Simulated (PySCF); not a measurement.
Isomers of CH10N2OSi2, mass 122.033 u with the commonest isotopes. Computed with CAM-B3LYP/def2-SVPD in PySCF (dipole) on a GFN2-xTB geometry, gas phase. One conformer each, none proved a minimum here; rigid rotors.

Question: Order these by rotational constant A, largest first.
A. `[CH3:1][N:2]([SiH3:3])[Si@@H:4]([NH2:5])[OH:6]` with C1–N2–Si4–N5 -151°, N2–Si4–N5–H -48° and 179°, N2–Si4–O6–H -71°
B. `[CH3:1][NH:2][SiH2:3][NH:4][SiH2:5][OH:6]` with C1–N2–Si3–N4 177°, N2–Si3–N4–Si5 179°, Si3–N4–Si5–O6 -177°, N4–Si5–O6–H 54°
C. `[CH3:1][O:2][SiH2:3][SiH:4]([NH2:5])[NH2:6]` with C1–O2–Si3–Si4 54°, O2–Si3–Si4–N5 133°, Si3–Si4–N5–H -69° and 66°, Si3–Si4–N6–H -38° and -175°
D. `[CH3:1][NH:2][Si@@H:3]([NH2:4])[O:5][SiH3:6]` with C1–N2–Si3–N4 58°, N2–Si3–N4–H 176° and 38°, N2–Si3–O5–Si6 -106°
E. `[CH3:1][O:2][Si@@H:3]([NH2:4])[SiH2:5][NH2:6]` with C1–O2–Si3–N4 -68°, O2–Si3–N4–H 180° and -44°, O2–Si3–Si5–N6 -68°, Si3–Si5–N6–H -40° and -178°
F. `[CH3:1][NH:2][Si@H:3]([OH:4])[NH:5][SiH3:6]` with C1–N2–Si3–O4 -50°, N2–Si3–O4–H -63°, N2–Si3–N5–Si6 173°

Answer: B (9270 MHz), F (5578 MHz), D (4420 MHz), C (3693 MHz), A (3408 MHz), E (2772 MHz).

Question: Order these by rotational constant C, smallest first.
A. `[CH3:1][NH:2][Si@H:3]([OH:4])[NH:5][SiH3:6]` with C1–N2–Si3–O4 -50°, N2–Si3–O4–H -63°, N2–Si3–N5–Si6 173°
B. `[CH3:1][NH:2][SiH2:3][NH:4][SiH2:5][OH:6]` with C1–N2–Si3–N4 177°, N2–Si3–N4–Si5 179°, Si3–N4–Si5–O6 -177°, N4–Si5–O6–H 54°
C. `[NH2:1][Si:2]([NH2:3])([OH:4])[CH2:5][SiH3:6]` with H–N1–Si2–N3 -64° and 165°, N1–Si2–N3–H 69° and -64°, N1–Si2–O4–H -175°, N1–Si2–C5–Si6 -67°
D. `[CH3:1][O:2][SiH2:3][SiH:4]([NH2:5])[NH2:6]` with C1–O2–Si3–Si4 54°, O2–Si3–Si4–N5 133°, Si3–Si4–N5–H -69° and 66°, Si3–Si4–N6–H -38° and -175°
E. `[CH3:1][O:2][Si@@H:3]([NH2:4])[SiH2:5][NH2:6]` with C1–O2–Si3–N4 -68°, O2–Si3–N4–H 180° and -44°, O2–Si3–Si5–N6 -68°, Si3–Si5–N6–H -40° and -178°
F. `[CH3:1][NH:2][Si@@H:3]([NH2:4])[O:5][SiH3:6]` with C1–N2–Si3–N4 58°, N2–Si3–N4–H 176° and 38°, N2–Si3–O5–Si6 -106°
G. `[CH3:1][N:2]([SiH3:3])[Si@@H:4]([NH2:5])[OH:6]` with C1–N2–Si4–N5 -151°, N2–Si4–N5–H -48° and 179°, N2–Si4–O6–H -71°

Answer: B (767.5 MHz), A (982.8 MHz), F (1012 MHz), D (1088 MHz), G (1207 MHz), C (1289 MHz), E (1331 MHz).

Question: Order these by radius of gyration √(Σ m r²/M), smallest first.
A. `[CH3:1][O:2][SiH2:3][SiH:4]([NH2:5])[NH2:6]` with C1–O2–Si3–Si4 54°, O2–Si3–Si4–N5 133°, Si3–Si4–N5–H -69° and 66°, Si3–Si4–N6–H -38° and -175°
B. `[NH2:1][Si:2]([NH2:3])([OH:4])[CH2:5][SiH3:6]` with H–N1–Si2–N3 -64° and 165°, N1–Si2–N3–H 69° and -64°, N1–Si2–O4–H -175°, N1–Si2–C5–Si6 -67°
C. `[CH3:1][N:2]([SiH3:3])[Si@@H:4]([NH2:5])[OH:6]` with C1–N2–Si4–N5 -151°, N2–Si4–N5–H -48° and 179°, N2–Si4–O6–H -71°
D. `[CH3:1][NH:2][SiH2:3][NH:4][SiH2:5][OH:6]` with C1–N2–Si3–N4 177°, N2–Si3–N4–Si5 179°, Si3–N4–Si5–O6 -177°, N4–Si5–O6–H 54°
E. `[CH3:1][NH:2][Si@H:3]([OH:4])[NH:5][SiH3:6]` with C1–N2–Si3–O4 -50°, N2–Si3–O4–H -63°, N2–Si3–N5–Si6 173°

Answer: C (1.888 Å), B (1.945 Å), A (2.038 Å), E (2.083 Å), D (2.338 Å).

```csv
SMILES,point group,Ia (u·Å²),Ib (u·Å²),Ic (u·Å²),κ,μa (D),μb (D),μc (D)
CN[Si@H](O)N[SiH3],C1,90.60,454.62,514.21,-0.94,0.81,1.85,0.78
CN[SiH2]N[SiH2]O,–,54.52,620.84,658.48,-0.99,1.58,1.47,1.12
CN([SiH3])[Si@@H](N)O,C1,148.29,302.58,418.86,-0.58,0.25,0.82,0.61
CO[Si@@H](N)[SiH2]N,C1,182.32,321.08,379.71,-0.66,0.65,0.79,1.98
CO[SiH2][SiH](N)N,C1,136.84,412.05,464.57,-0.89,1.25,0.20,0.87
N[Si](N)(O)C[SiH3],C1,146.83,384.87,392.04,-0.98,1.08,0.49,0.26
CN[Si@@H](N)O[SiH3],C1,114.35,432.09,499.56,-0.91,0.25,0.01,0.73
```

Time and hardware: 7 timed runs behind this (TDDFT CAM-B3LYP/def2-SVPD; inputs of 16 atoms) took 32 to 77 s of wall time each (median 40 s), on one thread of Arm Neoverse N1 or Arm Neoverse V2. The hosts were shared, so the times are rough.
